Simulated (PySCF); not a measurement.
NICS in rings of unrelated molecules.

Probes without a nucleus sit at each ring's centroid and 1 Å off its mean plane on both sides; NICS is minus the shielding there, NICSzz its component along the normal. Level: GIAO PBE0/pcSseg-1 (PySCF, non-relativistic, gas phase) on the GFN2-xTB geometries, one conformer each. Atom numbers follow the mapped SMILES.

Question: Order these rings by mean NICS(1)zz, lowest (most negative) first (ppm).
A. ring C7–C8–C9 in `[F:1][C@@H:2]1[CH2:3][CH2:4][NH2+:5][C@H:6]([CH:7]2[CH2:8][CH2:9]2)[CH2:10]1` (charge +1)
B. ring C2–O3–C4–C5–C6 in `[CH3:1][c:2]1[o:3][cH:4][cH:5][c:6]1[SiH2:7][OH:8]`
C. ring N4–C5–C6 in `[CH3:1][C:2](=[O:3])[N:4]1[CH2:5][CH2:6]1`
D. ring C6–C7–C8–O9–C10 in `[CH3:1][N:2]([CH3:3])[Si@@H:4]([OH:5])[c:6]1[cH:7][cH:8][o:9][cH:10]1`

Answer: D (-27.8), B (-25.4), A (-22.3), C (-19.1).

| SMILES | ring | NICS(0) | NICS(1) | NICS(1)zz | HOMA | rms pucker (Å) | ring atoms with four or more neighbours |
| --- | --- | --- | --- | --- | --- | --- | --- |
| CN(C)[Si@@H](O)c1ccoc1 | 5-membered ring with O; formal bonds all aromatic | -12.3 | -10.9 | -27.8 | 0.45 | 0.00 | 0 |
| Cc1occc1[SiH2]O | 5-membered ring with O; formal bonds all aromatic | -11.2 | -10.2 | -25.4 | 0.39 | 0.00 | 0 |
| F[C@@H]1CC[NH2+][C@H](C2CC2)C1 | 3-membered carbocycle; formal bonds all single | -43.9 | -8.7 | -22.3 | – | 0.00 | 3 |
| CC(=O)N1CC1 | 3-membered ring with N; formal bonds all single | -41.4 | -6.4 | -19.1 | – | 0.00 | 2 |

NICS(0) gives another order. The isotropic NICS(1) gives the same order. HOMA uses Krygowski's 1993 parameters; it is left out where a ring has a four-coordinate atom, a triple bond, no multiple bond or a kind of bond without parameters. NICS(1) and NICS(1)zz are means over the two faces.

Run times: 4 timed runs behind this (PBE0/pcSseg-1 NMR shielding; inputs of 13 to 25 atoms) took 12 to 98 s of wall time each, on one thread of Arm Neoverse N1 or Arm Neoverse V1 (where recorded). Some hosts were shared, so the times are rough.
